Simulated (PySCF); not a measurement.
Assignment exercise: C5H6F4Si

Bonds (- single, = double, # triple, : aromatic): F1-C2, C2-F3, C2=C4, C4-F5, C4-C6, C6-C7, C7-C8, C8-F9, C8-Si10, Si10-C6. C6 carries H11; C7 carries H12, H13; C8 carries H14; Si10 carries H15, H16. Stereochemistry as in FC(F)=C(F)[C@@H]1C[C@@H](F)[SiH2]1. H13, H16 are cis to C4 on the ring; H12, H15 are trans to C4 on the ring.

PySCF 2.14.0 with density-fitted response routines calculation with geometry: GFN2-xTB and shieldings: GIAO PBE0/pcSseg-1; no solvent, one conformer, relativity neglected.

Referencing at the same level of theory: TMS for ¹³C and ¹H.

(1) Assign these signals to the numbered atoms. ¹³C{¹H} NMR (computed): δ 164.3, 139.6, 90.4, 38.6, 23.3.

(2) Assign these signals to the numbered atoms. ¹H NMR (300 MHz, computed): δ 5.33 (m, 1H), 5.05 (m, 1H), 5.05 (m, 1H), 3.16 (m, 1H), 3.10 (m, 1H), 3.04 (m, 1H).

## Answers

(1) 
| δ (ppm) | atoms | environment | reason |
| --- | --- | --- | --- |
| 164.3 | C2 | fully substituted alkene carbon | as expected for a trigonal carbon in a double bond |
| 139.6 | C4 | fully substituted alkene carbon | – |
| 90.4 | C8 | sp3 CH bonded to F and Si | pulled downfield by the heteroatom |
| 38.6 | C7 | sp3 CH2 in a ring | aliphatic region, no heteroatom directly attached |
| 23.3 | C6 | allylic sp3 CH bonded to Si | – |

(2) 
5.33 → H14, hydrogen on an sp3 CH bonded to F and Si: its carbon carries F, which withdraws density
5.05 → H16, hydrogen on a silicon bonded to 2 C, in a 4-membered ring
5.05 → H15, hydrogen on a silicon bonded to 2 C, in a 4-membered ring
3.16 → H11, hydrogen on an allylic sp3 CH bonded to Si: allylic position
3.10 → H13, hydrogen on an sp3 CH2 in a ring
3.04 → H12, hydrogen on an sp3 CH2 in a ring

H16 and H15; H11 and H13; H13 and H12 lie closer than the usual error of such a calculation, so a measured spectrum could show them in the other order.

Splittings by ¹⁹F in the carbon and heteronuclear signals aren't shown, as no couplings were computed. Shifts are as computed. Against solution values, carbons near 30 ppm lie about +3 ppm off and those near 130 ppm about +5 ppm. Of 1309 compounds with measured shifts, 239 miss one by over three times the rms of a fit or turn the order of signals round; such compounds aren't used in these exercises. No couplings were computed; multiplicities are counted from neighbouring protons, with m where these are inequivalent, close in shift, in a saturated or five-membered ring or joined by F or P, and br s for small geminal =CH2 splittings.

The PBE0/pcSseg-1 NMR shielding run behind this (16 atoms in its input) took 69 s (wall time) on one thread of Arm Neoverse N1, with a peak memory of 0.92 GiB. The host was shared with other jobs, which can slow a run.
